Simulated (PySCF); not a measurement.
This PySCF input asks for the NMR shieldings of SMILES OCC1=C(O[SiH2]O)[C@H]1F, C₄H₇FO₃Si; the geometry comes from GFN2-xTB.

```python
import basis_set_exchange as bse
import numpy as np
from pyscf import gto, dft
from pyscf.prop import nmr

atoms = """
O    -1.143941   -1.590179    0.712377
C    -1.815009   -0.386747    0.365937
C    -0.810535    0.678283    0.186005
C     0.420343    1.078973   -0.034605
O     1.686525    0.844027   -0.213751
Si    2.420537   -0.628947   -0.505072
O     1.369701   -1.843212   -0.439113
C    -0.595386    2.146911    0.079175
F    -1.024922    2.787420   -1.080505
H    -1.778568   -2.314050    0.734108
H    -2.384202   -0.519333   -0.566686
H    -2.517664   -0.100702    1.162170
H     2.915435   -0.551248   -1.868990
H     3.418295   -0.677629    0.554354
H     0.511908   -1.770331    0.007195
H    -0.680117    2.855710    0.895990
"""
names = dict.fromkeys(["O", "C", "Si", "F", "H"], "pcSseg-1")
basis = {el: gto.basis.parse(bse.get_basis(n, elements=[el], fmt="nwchem")) for el, n in names.items()}
mol = gto.M(atom=atoms, basis=basis, charge=0, verbose=0)
mf = dft.RKS(mol, xc="PBE0")
mf.grids.level = 2
mf.grids.alignment = dft.numint.BLKSIZE   # the property module wants whole blocks of grid points
mf.conv_tol = 1e-9
mf.kernel()

calc = nmr.RKS(mf)   # GIAO
C = mf.mo_coeff
Co = C[:, mf.mo_occ > 0]
resp = mf.gen_response(singlet=True, hermi=2)
def vind(x):   # induced exchange potential for any number of trial vectors
    d = np.einsum("pi,xij,qj->xpq", C, 2 * x.reshape(-1, C.shape[1], Co.shape[1]), Co, optimize=True)
    return np.einsum("xpq,pi,qj->xij", resp(d - d.transpose(0, 2, 1)), C, Co, optimize=True).ravel()
mo1, _ = nmr.rhf.solve_mo1(calc, with_cphf=vind)
sigma = calc.kernel(mo1)
for i, s in enumerate(sigma):   # ppm
    w = np.linalg.eigvalsh((s + s.T) / 2)
    print("%2d %-2s iso %8.1f  s11 %8.1f  s22 %8.1f  s33 %8.1f" % (i, mol.atom_pure_symbol(i), w.mean(), *w))
```

Q: What are the results?

A: 
```
 0 O  iso    312.9  s11    265.3  s22    284.2  s33    389.4
 1 C  iso    122.9  s11    100.7  s22    106.1  s33    162.0
 2 C  iso     92.4  s11     11.1  s22    106.3  s33    159.7
 3 C  iso     41.2  s11    -67.5  s22     69.2  s33    121.8
 4 O  iso    221.6  s11    142.7  s22    199.7  s33    322.4
 5 Si iso    375.6  s11    348.5  s22    384.3  s33    394.1
 6 O  iso    298.3  s11    261.1  s22    287.3  s33    346.4
 7 C  iso    114.1  s11     64.8  s22     76.1  s33    201.4
 8 F  iso    335.0  s11    236.4  s22    334.5  s33    434.0
 9 H  iso     30.5  s11     20.3  s22     26.2  s33     44.9
10 H  iso     26.5  s11     22.1  s22     26.1  s33     31.2
11 H  iso     26.6  s11     21.5  s22     26.4  s33     32.0
12 H  iso     26.6  s11     23.1  s22     24.1  s33     32.5
13 H  iso     26.5  s11     22.8  s22     24.2  s33     32.4
14 H  iso     25.3  s11     11.6  s22     18.1  s33     46.2
15 H  iso     26.6  s11     21.0  s22     26.8  s33     31.9
```

These numbers come from an equivalent density-fitted implementation of the same equations, which agrees with the script to about 0.01 ppm for H and up to a few tenths of a ppm for heavy atoms, so last digits may differ.

Q: Turn these shieldings into chemical shifts. Scale: H2O for 17O (336.08 ppm); 13C (186.93 ppm) and 29Si (349.16 ppm) and 1H (31.72 ppm) against TMS; CFCl3 for 19F (170.95 ppm) (reference shieldings calculated alike).

A: Averaging equivalent atoms: O 4: 114.5; O 6: 37.8; O 0: 23.1; C 3: 145.8; C 2: 94.6; C 7: 72.8; C 1: 64.0; Si 5: -26.5; F 8: -164.0; H 14: 6.43; H 13: 5.26; H 10: 5.22; H 12: 5.16; H 15: 5.16; H 11: 5.10; H 9: 1.24 ppm. Unscaled 19F shifts against computed CFCl3 carry errors that often reach 10 to 50 ppm. Experimental scales use liquid or dissolved standards, which lie at an offset from isolated H2O (liquid H2O: subtract about 36 ppm).

Size and cost of the density-fitted run: 195 basis functions, 38 s wall time on 1 thread of an Arm Neoverse V1, shared host; peak memory 0.91 GiB.
